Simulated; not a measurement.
Reactions of `BC[O][AlH][Cl]`.

Isolated molecules relaxed with PBE0-D4/def2-TZVP; ΔE leaves out vibrations. CBS: MP2 limit from def2 TZ/QZ plus the TZ coupled-cluster correction, frozen cores. This one scheme is used for every species, atoms too. Functionals use def2-TZVPP. B3LYP here is the variant with VWN-RPA as its local correlation; programs differ in this. No spin–orbit coupling; open shells (•) take unrestricted orbitals. Spin–orbit coupling would lower the free atoms: a little for Al, B, C, Cl, O. Bonds to Ge are less sure, by a few kJ/mol each and by 10 to 20 or more in all where they break to atoms, as the def2 sets lack core-valence functions. Scalar relativity is left out up to krypton. Each species was taken in one conformer, which may not be the lowest. Close contacts that the SMILES don't draw, and that count in the energies: O···B 1.68 Å in `BCO`; N···B 1.97 Å in `B/C=N\BF`.

```csv
reaction,CCSD(T)/CBS(def2) (kJ/mol)
`BC[O][AlH][Cl]` + `[SiH3]N[SiH3]` → `[SiH3][N]([SiH3])[AlH][Cl]` + `BCO`,29
`BC[O][AlH][Cl]` + CH₃OH → `C[O][AlH][Cl]` + `BCO`,-2
`BC[O][AlH][Cl]` + H₂ → `C[O][AlH][Cl]` + BH₃,?
`BC[O][AlH][Cl]` + `CNBN` → `BNBNC` + `C[O][AlH][Cl]`,-122
`BC[O][AlH][Cl]` + `F[SiH3]` → `F[SiH2][AlH][Cl]` + `BCO`,150
`BC[O][AlH][Cl]` + `C=NBF` → `B/C=N\BF` + `C[O][AlH][Cl]`,-1
`BC[O][AlH][Cl]` + `[CH3][GeH2][CH3]` → `B[CH2][GeH2][CH3]` + `C[O][AlH][Cl]`,-25
`BC[O][AlH][Cl]` + `CCl` → `BCCCl` + `[OH][AlH][Cl]`,?
`BC[O][AlH][Cl]` → Al• + B• + C• + Cl• + 5 H• + O•,?
`BC[O][AlH][Cl]` + `N[SiH3]` → `[SiH3][NH][AlH][Cl]` + `BCO`,30
```

Task: Fill in the missing values. (Estimate.)

Result: Computed: `BC[O][AlH][Cl]` + H₂ → `C[O][AlH][Cl]` + BH₃: -13.5 kJ/mol; `BC[O][AlH][Cl]` + `CCl` → `BCCCl` + `[OH][AlH][Cl]`: -69.3 kJ/mol; `BC[O][AlH][Cl]` → Al• + B• + C• + Cl• + 5 H• + O•: +3556.4 kJ/mol.

Largest T1 diagnostic: 0.018, for Al•.

Wall-clock times of runs on species here (2 to 13 atoms): PBE0-D4/def2-TZVPP single point (21 runs), 0.05 to 9.5 s each on 2 to 4 threads, plus one NVIDIA H100 GPU for one of the runs; PBE0-D4/def2-TZVP vibrational analysis (19 runs), 0.15 s to 4.2 min each on 2 to 4 threads, plus one NVIDIA H100 GPU for one of the runs. They ran on various AMD EPYC, Arm Neoverse and Intel Xeon processors (where recorded). Some hosts and some GPUs were shared, so the times are rough. The program was a development build.
